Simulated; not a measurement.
One change: `NBC(N)[SiH3]` becomes `NC(F)[SiH3]`.

PBE0-D4/def2-TZVP geometries, multiplicity 1. Each molecule was computed in one conformer, which needn't be the lowest.

| property | `NBC(N)[SiH3]` |
| --- | --- |
| size of the dipole moment (ωB97M-V/def2-TZVPP) / D | 2.53 |
| HOMO–LUMO gap (PBE0/def2-TZVPP) / eV | 6.82 |
| HOMO energy (PBE/def2-TZVPP) / eV | -5.24 |
| size of the dipole moment (B3LYP/def2-TZVPP) / D | 2.50 |
| size of the dipole moment (PBE/def2-TZVPP) / D | 2.53 |
| HOMO energy (B3LYP/def2-TZVPP) / eV | -6.44 |

(1) What does the change do to each property? (Best estimate.)

Answers

(1) The program gave:
```csv
property,`NC(F)[SiH3]`,shift
size of the dipole moment (ωB97M-V/def2-TZVPP) / D,1.24,-1.29
HOMO–LUMO gap (PBE0/def2-TZVPP) / eV,8.54,1.72
HOMO energy (PBE/def2-TZVPP) / eV,-6.49,-1.25
size of the dipole moment (B3LYP/def2-TZVPP) / D,1.26,-1.24
size of the dipole moment (PBE/def2-TZVPP) / D,1.28,-1.25
HOMO energy (B3LYP/def2-TZVPP) / eV,-7.75,-1.31
```

With PBE0 the HOMO falls by 1.33 eV and the LUMO rises by 0.38 eV, so the gap widens by about 1.71 eV. PBE moves the HOMO by -1.25 eV and ωB97M-V by -1.35 eV. Dipoles are sizes alone; their direction can turn.

B3LYP here is the variant with VWN-RPA as its local correlation; programs differ in this.

Positive LUMOs are unbound, so they and the gaps depend on the basis.

Wall-clock times of runs on species here (10 to 14 atoms): PBE0-D4/def2-TZVPP single point (2 runs), 4 to 4.2 s each on 2 to 4 threads; B97M-V/def2-TZVPP single point, 12 s on 2 threads; PBE0-D4/def2-TZVP relaxation (2 runs), 31 to 60 s each on 2 to 4 threads; PBE0-D4/def2-TZVP vibrational analysis, 2.5 min on 2 threads. The processor was Arm Neoverse V1. The hosts were shared with other jobs. The program was a development build.
